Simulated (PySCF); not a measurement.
Distorted geometries of Tl(CH3)3

Tl(CH3)3 (singlet; a saddle point, relaxed within its symmetry). PySCF 2.14.0, RKS PBE, Tl def2-SVP with ECP60, C def2-SVP, H def2-SVP; non-relativistic Hamiltonian with scalar-relativistic core potentials where named; density fitting; no spin-orbit coupling. Relaxed geometry:

```xyz
13

Tl    0.0000    0.0000   -0.6223
C     2.2608    0.0000   -0.6382
H     2.5979    0.0000   -1.6938
H     2.6451    0.9078   -0.1363
H     2.6451   -0.9077   -0.1363
C    -1.1304    1.9579   -0.6382
H    -1.2990    2.2498   -1.6938
H    -2.1087    1.8368   -0.1363
H    -0.5364    2.7446   -0.1363
C    -1.1304   -1.9580   -0.6382
H    -1.2989   -2.2499   -1.6938
H    -0.5363   -2.7446   -0.1363
H    -2.1087   -1.8368   -0.1363
```

Question: Order these distorted geometries by energy above the relaxed one, lowest first.
A.
```xyz
13

Tl    0.0469    0.0154   -0.6262
C     2.2192    0.0031   -0.6421
H     2.5660   -0.0022   -1.6748
H     2.6154    0.9390   -0.1364
H     2.6421   -0.9426   -0.0928
C    -1.1311    1.9393   -0.6319
H    -1.2928    2.2867   -1.7041
H    -2.1068    1.8257   -0.1192
H    -0.5282    2.7785   -0.1751
C    -1.1208   -1.9857   -0.6142
H    -1.2966   -2.2755   -1.6988
H    -0.4951   -2.7642   -0.1637
H    -2.1182   -1.8176   -0.1567
```
B.
```xyz
13

Tl    0.0414   -0.0261   -0.5920
C     2.2644    0.0540   -0.7427
H     2.6775    0.0019   -1.6852
H     2.6571    0.8856   -0.1057
H     2.5722   -0.9788   -0.1168
C    -1.0224    1.9663   -0.7139
H    -1.2802    2.3593   -1.6808
H    -2.2024    1.7849   -0.1725
H    -0.4980    2.7411   -0.1037
C    -1.1614   -1.9727   -0.5839
H    -1.3405   -2.1672   -1.6344
H    -0.5080   -2.7577   -0.0995
H    -2.1997   -1.8905   -0.2052
```
C.
```xyz
13

Tl   -0.0477   -0.0094   -0.6034
C     2.3179    0.1268   -0.7191
H     2.5837    0.0277   -1.6111
H     2.5636    0.7803   -0.0907
H     2.6437   -0.9024   -0.1615
C    -0.9676    1.8912   -0.6051
H    -1.3974    2.2059   -1.6945
H    -2.1283    1.8805   -0.1474
H    -0.5889    2.8237   -0.0515
C    -1.1072   -1.9477   -0.7797
H    -1.3104   -2.2243   -1.6674
H    -0.4889   -2.7759   -0.1973
H    -2.0725   -1.8763   -0.1075
```

Answer: A (0.20 eV), B (1.07 eV), C (3.13 eV).

Question: Which forces (eV/Å) act in the one that lies 3.13 eV up?

Answer: 
```
Tl   1.68 -0.88 -0.51
C   -5.37 -8.60  4.99
H    2.80 -0.19 -8.61
H    2.60  6.75  5.04
H   -0.63  1.84 -1.20
C   -5.13  3.25 -0.22
H    1.53 -0.49  1.77
H    2.50 -0.45 -0.56
H    0.20 -1.02 -0.88
C    1.06  0.67 10.25
H   -1.69 -2.26 -7.48
H   -0.81  1.36 -1.27
H    1.28  0.01 -1.33
```
Forces carry noise of the integration grid, about 0.01 to 0.03 eV/Å.

Run times: 4 timed runs behind this (inputs of 13 atoms) needed 6.9 to 67 s of wall time each, on 2 threads of Arm Neoverse V1. The hosts were shared with other jobs.
